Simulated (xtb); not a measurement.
The aim was a calculation of C₃H₉OSi (SMILES [CH2][Si](C)(C)O), doublet, geometry from GFN2-xTB, atoms displaced at random by about 0.06 Å a coordinate with GFN2-xTB (xtb 6.7.1).

Input for xtb:
```
$ xtb mol.xyz --gfn 2 --chrg 0 --uhf 1 --hess --json

# file mol.xyz
14

C      0.63731105     1.41395675    -0.99567011
Si     0.04057700     0.02925662    -0.04086482
C     -1.41034352    -0.79475808    -0.84634164
C      1.42246971    -1.13116146     0.21266742
O     -0.28295888     0.57702209     1.56922940
H      0.67261253     2.47703703    -0.60265092
H      0.79821647     1.35973129    -1.98452650
H     -2.30271125     0.01587585    -1.11038102
H     -1.87235693    -1.61643807    -0.33004734
H     -1.14246534    -1.20051836    -1.77838381
H      0.93955864    -1.98611654     0.70512772
H      2.23782399    -0.73242619     0.73113247
H      1.71987587    -1.54387282    -0.79602991
H     -1.10683313     1.06063856     1.73443406
```

The log (banner, timings and long lists left out):

```
   ID    Z sym.   atoms
    1    6 C      1, 3, 4
    2   14 Si     2
    3    8 O      5
    4    1 H      6-14

           -------------------------------------------------
          |                Calculation Setup                |
           -------------------------------------------------

           -------------------------------------------------
          |                 G F N 2 - x T B                 |
           -------------------------------------------------

          ...................................................
          :                      SETUP                      :
          :.................................................:
          :  # basis functions                  35          :
          :  # atomic orbitals                  34          :
          :  # shells                           20          :
          :  # electrons                        31          :
          :  max. iterations                   250          :
          :  Hamiltonian                  GFN2-xTB          :
          :  restarted?                      false          :
          :  GBSA solvation                  false          :
          :  PC potential                    false          :
          :  electronic temp.          300.0000000     K    :
          :  accuracy                    1.0000000          :
          :  -> integral cutoff          0.2500000E+02      :
          :  -> integral neglect         0.1000000E-07      :
          :  -> SCF convergence          0.1000000E-05 Eh   :
          :  -> wf. convergence          0.1000000E-03 e    :
          :  Broyden damping             0.4000000          :
          :  net charge                          0          :
          :  unpaired electrons                  1          :
          ...................................................

 iter      E             dE          RMSdq      gap      omega  full diag
   1    -16.8742699 -0.168743E+02  0.453E+00    6.12       0.0  T
   2    -16.9306550 -0.563850E-01  0.245E+00    5.33       1.0  T
   3    -16.9264643  0.419066E-02  0.137E+00    6.20       1.0  T
   4    -16.9419161 -0.154518E-01  0.495E-01    5.47       1.0  T
   5    -16.9430925 -0.117640E-02  0.269E-01    5.60       1.0  T
   6    -16.9432258 -0.133281E-03  0.113E-01    5.64       1.0  T
   7    -16.9432406 -0.147990E-04  0.602E-02    5.66       1.0  T
   8    -16.9432400  0.610394E-06  0.236E-02    5.67       1.1  T
[...]
         :: total energy             -16.715030013275 Eh    ::
[...]
       6    280.35    -0.45663 ( 99.90%)    -0.54571 (  0.10%)    -0.45672
   ------------------------------------------------------------------------

   temp. (K)  partition function   enthalpy   heat capacity  entropy
                                   cal/mol     cal/K/mol   cal/K/mol   J/K/mol
 298.15  VIB   109.                 3098.546     19.877     18.571
         ROT  0.138E+06              888.752      2.981     26.494
         INT  0.150E+08             3987.298     22.858     45.065
         TR   0.815E+27             1481.254      4.968     39.359
         TOT                        5468.5519    27.8262    84.4241   353.2305

       T/K    H(0)-H(T)+PV         H(T)/Eh          T*S/Eh         G(T)/Eh
   ------------------------------------------------------------------------
    298.15    0.871469E-02    0.117526E+00    0.401126E-01    0.774135E-01
   ------------------------------------------------------------------------

         :::::::::::::::::::::::::::::::::::::::::::::::::::::
         ::                  THERMODYNAMIC                  ::
         :::::::::::::::::::::::::::::::::::::::::::::::::::::
         :: total free energy         -16.637616493108 Eh   ::
         ::.................................................::
         :: total energy              -16.715030013353 Eh   ::
         :: zero point energy           0.108811454849 Eh   ::
         :: G(RRHO) w/o ZPVE           -0.031397934605 Eh   ::
         :: G(RRHO) contrib.            0.077413520244 Eh   ::
         :::::::::::::::::::::::::::::::::::::::::::::::::::::
imag cut-off (cm-1) :    5.00
 found            2  significant imaginary frequencies
 writing imag mode distorted coords to xtbhess.xyz
 for further optimization.

           -------------------------------------------------
          | TOTAL ENERGY              -16.715030013353 Eh   |
          | TOTAL ENTHALPY            -16.597503866386 Eh   |
          | TOTAL FREE ENERGY         -16.637616493108 Eh   |
          | GRADIENT NORM               0.175317363430 Eh/α |
          | HOMO-LUMO GAP               5.669621059522 eV   |
           -------------------------------------------------
########################################################################
[WARNING] Runtime exception occurred
-1- hessian_numhess: Hessian on incompletely optimized geometry!
########################################################################

normal termination of xtb
```

### Question
What went wrong, and how is it mended?

### Answer
--hess was run on a geometry that wasn't optimised. The run ends without an error, but with the wrong result: -16.71503 Eh against -16.74849 Eh for the correct input (21.00 kcal/mol). Signs: gap 5.67 eV in place of 5.81 eV; gradient norm 0.175 Eh/bohr in place of 0.001 Eh/bohr. Mend: use --ohess.
```diff
-$ xtb mol.xyz --gfn 2 --chrg 0 --uhf 1 --hess --json
+$ xtb mol.xyz --gfn 2 --chrg 0 --uhf 1 --ohess --json
```
